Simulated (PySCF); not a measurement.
Input and output

Ra(NC)2 (singlet). PySCF 2.14.0, RKS B3LYP, Ra CRENBL with ECP78, N def2-SVP, C def2-SVP; non-relativistic Hamiltonian with scalar-relativistic core potentials where named; density fitting; no spin-orbit coupling. Purpose: singlet excitations, Tamm-Dancoff B3LYP.

```python
mol = gto.M(atom='''
Ra    -0.95171     0.02252    -0.00000
N      0.36706    -0.00869     2.21391
C      0.30560    -0.00723     3.40652
N      0.36706    -0.00869    -2.21391
C      0.30560    -0.00723    -3.40652''',
    basis={'Ra': 'CRENBL', 'N': 'def2-SVP', 'C': 'def2-SVP'},
    ecp={'Ra': 'CRENBL'},
    charge=0, spin=0)
mf = dft.RKS(mol, xc='B3LYP')
mf.grids.atom_grid = (50, 194)
mf = mf.density_fit()  # fitting sets: Ra AutoAux, N def2-universal-JKFIT, C def2-universal-JKFIT
mf.conv_tol = 1e-08; mf.max_cycle = 55
mf.kernel(dm0)  # dm0: converged density of the relaxed state
td = mf.TDA(); td.nstates = 8; td.kernel()
```

Run from Python with OMP_NUM_THREADS=2; the lines above give its settings. Where DIIS fails, smearing, a level shift and second-order steps follow.
It took 14 s on 2 threads of Arm Neoverse V1, with other jobs on the host, from an already converged density.

Task: Where do the frontier levels lie, over both spins?

Result: HOMO -6.98 eV, LUMO -2.63 eV. 

Task: What are the Mulliken charges and spins?

Result: 
| atom | charge (e) | spin (e) |
| --- | --- | --- |
| Ra1 | 1.207 | 0.000 |
| N2 | -0.413 | 0.000 |
| C3 | -0.190 | 0.000 |
| N4 | -0.413 | 0.000 |
| C5 | -0.190 | 0.000 |

Task: Which singlet excitations follow (Tamm-Dancoff, 8 states)?

Result: 
| state | eV | oscillator strength |
| --- | --- | --- |
| 1 | 3.75 | 0.0192 |
| 2 | 3.77 | 0.0087 |
| 3 | 4.80 | 0.0006 |
| 4 | 4.90 | 0.0121 |
| 5 | 4.96 | 0.0000 |
| 6 | 5.01 | 0.0000 |
| 7 | 5.03 | 0.0054 |
| 8 | 5.06 | 0.0055 |
Functionals without range separation put charge-transfer states too low; the basis has no diffuse functions.

The geometry was relaxed with PBE (Ra CRENBL with ECP78, N def2-SVP, C def2-SVP).
